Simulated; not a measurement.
Computed with an electronic-structure code on PBE0-D4/def2-TZVP structures; ΔE is electronic, products minus reactants. CBS: MP2 limit from def2 TZ/QZ plus the TZ coupled-cluster correction, frozen cores. DFT in def2-TZVPP. B3LYP here is the variant with VWN-RPA as its local correlation; programs differ in this. One conformer a species, not always the lowest.

`FBO[SiH2][SiH3]` + `[SiH3]CN[SiH2]Cl` → `[SiH3][SiH2]N[SiH2]Cl` + `FBOC[SiH3]`  (redistribution)

`FBO[SiH2][SiH3]`:

Z-matrix (Å, degrees):
```
Si
Si 1 2.344
O 1 1.669 2 113.5
H 1 1.486 2 110.7 3 -119.7
H 1 1.486 2 110.8 3 119.8
H 2 1.486 1 110.9 3 61.0
H 2 1.490 1 107.5 3 179.8
H 2 1.486 1 110.9 3 -61.3
B 3 1.338 1 135.9 2 0.4
F 9 1.334 3 120.2 1 -0.1
H 9 1.194 3 121.5 1 179.9
```

`[SiH3]CN[SiH2]Cl`:

```xyz
13

Si    0.609   -2.108   -0.011
C     0.058   -0.427    0.646
N    -0.431    0.422   -0.433
Si   -0.324    2.120   -0.412
Cl   -1.521    3.035    1.009
H     1.784   -1.950   -0.907
H     0.954   -3.020    1.112
H    -0.511   -2.702   -0.793
H     0.926    0.055    1.108
H    -0.679   -0.554    1.451
H    -1.166    0.001   -0.981
H     1.061    2.501   -0.056
H    -0.761    2.624   -1.732
```

`[SiH3][SiH2]N[SiH2]Cl`:

Z-matrix (Å, degrees):
```
Si
Si 1 2.343
H 1 1.487 2 111.4
H 1 1.487 2 111.6 3 122.3
H 1 1.489 2 107.0 3 -118.8
N 2 1.740 1 110.9 3 -58.5
H 2 1.490 1 109.7 3 -179.6
H 2 1.491 1 108.7 3 64.1
Si 6 1.706 2 127.6 1 14.6
H 6 1.012 2 115.5 1 -179.4
Cl 9 2.064 6 113.5 2 81.0
H 9 1.479 6 108.5 2 -36.6
H 9 1.479 6 109.7 2 -160.3
```

`FBOC[SiH3]`:

```xyz
11

F     1.112   -0.509   -2.160
B     0.314   -1.361   -1.516
O     0.040   -1.199   -0.214
C     0.564   -0.114    0.555
Si   -0.793    1.158    0.907
H    -0.160   -2.283   -2.105
H     0.939   -0.533    1.493
H     1.407    0.361    0.045
H    -1.307    1.695   -0.379
H    -1.905    0.522    1.658
H    -0.211    2.262    1.716
```

```json
{"level": "PBE0-D4", "ΔE (eV)": "0.48"}
{"level": "B3LYP-D4", "ΔE (eV)": "0.51"}
{"level": "ωB97X-V", "ΔE (eV)": "0.50"}
{"level": "B2PLYP", "ΔE (eV)": "0.54"}
{"level": "HF/def2-TZVPP", "ΔE (eV)": "0.61"}
{"level": "MP2/def2-TZVPP", "ΔE (eV)": "0.54"}
{"level": "MP2/def2-QZVPP", "ΔE (eV)": "0.55"}
{"level": "MP2/CBS(def2)", "ΔE (eV)": "0.55"}
```

(1) What does CCSD(T)/CBS give? (Estimate.)

Largest T1 diagnostic among the species: 0.013.

Answers

(1) The calculation gave: +0.52 eV. The listed levels differ from it by -0.04, -0.01, -0.02, 0.02, 0.09, 0.02, 0.03, 0.03 eV.

The D4 term adds −0.04 eV with B3LYP and −0.02 eV with PBE0; it sums over pairs of atoms, weighted by their polarisabilities, and B3LYP, whose exchange is more repulsive, gets the larger term. In def2-TZVPP, CCSD(T) changes the Hartree–Fock value by −0.10 eV (the triples alone add −0.02 eV) and MP2 changes it by −0.07 eV.

CCSD(T)/CBS has its own doubt, a few kJ/mol and more with outer-core shells, so smaller differences from it don't rank the levels.

Wall times of runs on species here (11 to 13 atoms): PBE0-D4/def2-TZVPP single point (4 runs), 3 to 8 s each; B3LYP-D4/def2-TZVPP single point (4 runs), 4.7 to 12 s each; wB97X-V/def2-TZVPP single point (4 runs), 8 to 13 s each; PBE0-D4/def2-TZVP relaxation (4 runs), 27 to 84 s each; CCSD(T)/def2-TZVPP single point (4 runs), 2.5 to 8.8 min each; PBE0-D4/def2-TZVP vibrational analysis, 6.3 min. They ran on 4 threads of Arm Neoverse V1 (where recorded). Some hosts were shared, so the times are rough. The program was a development build.
